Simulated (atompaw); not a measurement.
Plane-wave convergence, PAW (atompaw) potential for berkelium

atompaw 4.2.0.5 input, output lines left out:

```
Bk 97
GGA-PBESOL loggrid 2001 logderivrange -5 5 251
7 7 6 5 0 0
7 0 1.5
7 1 0.5
6 2 0
5 3 9
0 0 0
c
c
c
c
c
v
v
c
c
c
c
v
v
c
c
c
v
c
v
3
3.00 3.00 2.80 2.50
n
n
y
0.35
n
y
4.45
n
bloechl sinc
4 -0.5 ultrasoft
```

The pseudo-atom Hamiltonian at the reference potential is diagonalised in spherical Bessel functions j_l(qr) that vanish at 20 bohr, with q² up to the cutoff. All-electron valence levels (Ry): 6s -2.7829, 7s -0.2625, 6p -1.6686, 7p -0.1164, 6d -0.2154, 5f -0.8677.

Q: How do the lowest levels (Ry) of each channel move with the cutoff, and are there ghosts?

A:

```csv
cutoff (Ry),s #1,s #2,s #3,p #1,p #2,d #1,f #1,f #2,Σ f·Δε (mRy)
8,-2.7752,-0.2623,-0.0078,-1.6272,-0.1118,-0.2084,0.0748,0.1793,8749.3
12,-2.7824,-0.2625,-0.0079,-1.6642,-0.1159,-0.2150,0.0748,0.1787,8510.0
15,-2.7828,-0.2625,-0.0079,-1.6680,-0.1164,-0.2153,-0.6218,0.0748,2216.8
21,-2.7829,-0.2625,-0.0079,-1.6686,-0.1164,-0.2154,-0.8442,0.0748,211.7
25,-2.7829,-0.2625,-0.0079,-1.6686,-0.1164,-0.2154,-0.8630,0.0748,41.9
35,-2.7829,-0.2625,-0.0079,-1.6686,-0.1164,-0.2154,-0.8675,0.0748,1.7
40,-2.7829,-0.2625,-0.0079,-1.6686,-0.1164,-0.2154,-0.8676,0.0748,0.5
50,-2.7829,-0.2625,-0.0079,-1.6686,-0.1164,-0.2154,-0.8677,0.0748,0.0
400,-2.7829,-0.2625,-0.0079,-1.6686,-0.1164,-0.2154,-0.8677,0.0748,0.0
```

Result: no extra level below or beside the all-electron valence levels (s, p, d, f tested); 10 mRy is reached at 30 Ry and 1 mRy at 40 Ry.

Cost: the atompaw run behind this needed 2.2 s of wall time on one thread (processor not recorded).
